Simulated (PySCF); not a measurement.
A geometry optimisation, step by step.

Compound: methyl 4-chlorobutyrate, C5H9ClO2.
Bonds: C1–O2, O2–C3, C3–O4 (double), C3–C5, C5–C6, C6–C7, C7–Cl8. Hydrogens: H9, H10, H11 on C1; H12, H13 on C5; H14, H15 on C6; H16, H17 on C7.

Computed by this run: PBE0-D3(BJ)/def2-SVP geometry optimisation, gas phase in PySCF 2.14.0; density fitting, grid level 2; the optimiser is geomeTRIC in internal coordinates, started from a GFN2-xTB structure. The frame can shift and turn from step to step; on so coarse a grid that alone can change the energy by a few meV, and forces under 0.02 eV/Å are noise.

Step 0: E = -21923.7999 eV, largest atomic force 0.765 eV/Å
```
atom  x, y, z in Å  |  force x, y, z in eV/Å
C1     -3.024   -0.098    0.452    0.466  -0.051  -0.174
O2     -1.867   -0.201   -0.366   -0.014   0.009   0.086
C3     -0.700   -0.342    0.274   -0.044  -0.021  -0.431
O4     -0.600   -0.389    1.472   -0.028   0.007   0.153
C5      0.441   -0.441   -0.714    0.240  -0.074   0.722
C6      1.803   -0.458   -0.026   -0.535   0.529  -0.026
C7      2.136    0.871    0.630    0.031  -0.315  -0.390
Cl8     2.252    2.175   -0.586    0.041   0.225  -0.112
H9     -3.865    0.021   -0.225   -0.267   0.036  -0.195
H10    -2.942    0.763    1.118   -0.029   0.207   0.201
H11    -3.142   -1.000    1.056   -0.080  -0.210   0.189
H12     0.295   -1.353   -1.294   -0.118  -0.240  -0.252
H13     0.370    0.401   -1.405   -0.056   0.192  -0.273
H14     1.802   -1.220    0.756    0.052  -0.262   0.219
H15     2.573   -0.708   -0.758    0.265  -0.101  -0.166
H16     1.361    1.161    1.338   -0.149   0.062   0.258
H17     3.101    0.830    1.134    0.223   0.006   0.191
```

Step 1: E = -21923.8235 eV, largest atomic force 0.132 eV/Å
```
atom  x, y, z in Å  |  force x, y, z in eV/Å
C1     -2.714    0.202    0.323   -0.102   0.078   0.029
O2     -1.552    0.132   -0.483    0.062   0.013  -0.011
C3     -0.387    0.193    0.170   -0.010  -0.037   0.073
O4     -0.312    0.294    1.370    0.032  -0.002  -0.038
C5      0.781    0.109   -0.775   -0.069   0.002  -0.102
C6      2.127    0.135   -0.076    0.067  -0.058  -0.019
C7      2.469    1.460    0.570   -0.009   0.097   0.068
Cl8     2.579    2.793   -0.634   -0.015  -0.079   0.043
H9     -3.562    0.305   -0.365    0.022  -0.025   0.016
H10    -2.668    1.067    1.003   -0.005  -0.034  -0.033
H11    -2.828   -0.708    0.932    0.019   0.003  -0.018
H12     0.653   -0.809   -1.373    0.023   0.049   0.030
H13     0.699    0.944   -1.493   -0.003  -0.036   0.024
H14     2.141   -0.630    0.720    0.016   0.037  -0.029
H15     2.917   -0.130   -0.799   -0.044   0.001   0.036
H16     1.705    1.750    1.303    0.028  -0.004  -0.039
H17     3.444    1.416    1.075   -0.014  -0.005  -0.028
```

Step 2: E = -21923.8239 eV, largest atomic force 0.159 eV/Å
```
atom  x, y, z in Å  |  force x, y, z in eV/Å
C1     -2.718    0.212    0.317   -0.008  -0.021   0.024
O2     -1.545    0.128   -0.474    0.001   0.043   0.099
C3     -0.383    0.181    0.184    0.116   0.009  -0.046
O4     -0.293    0.278    1.382   -0.151  -0.016  -0.047
C5      0.779    0.106   -0.770    0.016  -0.017  -0.024
C6      2.131    0.134   -0.079    0.000  -0.015  -0.002
C7      2.469    1.459    0.572    0.003   0.033  -0.002
Cl8     2.556    2.791   -0.630    0.002   0.002   0.005
H9     -3.558    0.300   -0.382    0.004  -0.007   0.002
H10    -2.682    1.084    0.984    0.006   0.010  -0.007
H11    -2.836   -0.691    0.935   -0.002   0.001   0.004
H12     0.653   -0.809   -1.372    0.013  -0.002   0.000
H13     0.688    0.943   -1.482   -0.001  -0.005   0.003
H14     2.157   -0.632    0.713   -0.004  -0.004  -0.004
H15     2.915   -0.122   -0.808    0.003   0.003   0.004
H16     1.710    1.742    1.312    0.002  -0.007  -0.002
H17     3.449    1.420    1.066    0.003  -0.005  -0.005
```

Step 3: E = -21923.8247 eV, largest atomic force 0.102 eV/Å
```
atom  x, y, z in Å  |  force x, y, z in eV/Å
C1     -2.719    0.217    0.320    0.061  -0.066   0.002
O2     -1.548    0.128   -0.474   -0.011   0.038  -0.094
C3     -0.383    0.175    0.178   -0.096   0.024   0.024
O4     -0.308    0.269    1.377    0.076  -0.010   0.037
C5      0.782    0.103   -0.773    0.008  -0.013   0.053
C6      2.134    0.134   -0.080   -0.043   0.019   0.020
C7      2.468    1.459    0.575    0.006  -0.016  -0.044
Cl8     2.550    2.789   -0.626    0.007   0.041  -0.016
H9     -3.560    0.295   -0.377   -0.005   0.001  -0.017
H10    -2.682    1.095    0.979    0.006   0.027   0.008
H11    -2.832   -0.681    0.946   -0.006   0.005   0.018
H12     0.662   -0.809   -1.377   -0.004  -0.032  -0.012
H13     0.691    0.941   -1.484   -0.004   0.017  -0.009
H14     2.163   -0.634    0.711   -0.013  -0.027   0.013
H15     2.919   -0.119   -0.808    0.026   0.001  -0.018
H16     1.709    1.739    1.315   -0.019  -0.007   0.024
H17     3.449    1.421    1.066    0.011  -0.004   0.010
```

Step 4: E = -21923.8256 eV, largest atomic force 0.032 eV/Å
```
atom  x, y, z in Å  |  force x, y, z in eV/Å
C1     -2.715    0.214    0.320   -0.007  -0.009   0.000
O2     -1.548    0.134   -0.479    0.001   0.028  -0.015
C3     -0.384    0.182    0.176   -0.007  -0.030   0.000
O4     -0.307    0.274    1.375    0.016   0.001   0.009
C5      0.781    0.105   -0.774    0.005   0.007   0.003
C6      2.130    0.133   -0.079   -0.001   0.008   0.000
C7      2.467    1.458    0.574    0.000  -0.003  -0.004
Cl8     2.557    2.793   -0.625   -0.002  -0.005   0.002
H9     -3.560    0.289   -0.374   -0.004  -0.003   0.000
H10    -2.680    1.094    0.979   -0.007   0.003  -0.002
H11    -2.822   -0.684    0.948    0.006   0.005   0.004
H12     0.658   -0.810   -1.376   -0.002  -0.004   0.005
H13     0.693    0.942   -1.487   -0.001   0.000  -0.006
H14     2.154   -0.634    0.712   -0.001   0.001   0.002
H15     2.917   -0.122   -0.806    0.003   0.000  -0.001
H16     1.707    1.739    1.313    0.000   0.000   0.004
H17     3.447    1.417    1.068    0.001   0.001   0.000
```

Step 5: E = -21923.8259 eV, largest atomic force 0.024 eV/Å
```
atom  x, y, z in Å  |  force x, y, z in eV/Å
C1     -2.715    0.217    0.320   -0.004  -0.010  -0.001
O2     -1.547    0.137   -0.479   -0.002   0.023   0.008
C3     -0.384    0.180    0.176    0.012  -0.011  -0.007
O4     -0.305    0.268    1.375   -0.010  -0.006   0.000
C5      0.781    0.104   -0.775    0.005   0.004  -0.003
C6      2.131    0.133   -0.080    0.002   0.003  -0.003
C7      2.466    1.457    0.575   -0.002  -0.005   0.002
Cl8     2.552    2.794   -0.621   -0.002  -0.002   0.001
H9     -3.561    0.282   -0.375    0.000  -0.002   0.001
H10    -2.685    1.103    0.971   -0.005   0.003  -0.004
H11    -2.817   -0.676    0.955    0.005   0.004   0.004
H12     0.659   -0.811   -1.377    0.000  -0.002   0.004
H13     0.692    0.941   -1.487   -0.001  -0.004  -0.004
H14     2.156   -0.636    0.710    0.000   0.002   0.000
H15     2.918   -0.121   -0.807   -0.001   0.000   0.001
H16     1.706    1.735    1.316    0.003   0.001   0.001
H17     3.447    1.416    1.068    0.000   0.002  -0.001
```

Question: Summarise the path.

Answer: The energy falls by 2.51 kJ/mol from step 0 to step 5; nine tenths of that is first reached at step 1. It falls at every step. The largest force goes from 0.765 to 0.024 eV/Å. Among the bonds C5–H13 changes most (a near tie, within 0.001 Å, with another), from 1.091 to 1.103 Å; the atoms move by 0.073 Å rms after alignment.

The cost below is that of the whole optimisation. On one thread of an Arm Neoverse V2, no GPU, on a shared host, this took 57 s of wall time and 0.76 GiB of memory at its peak.
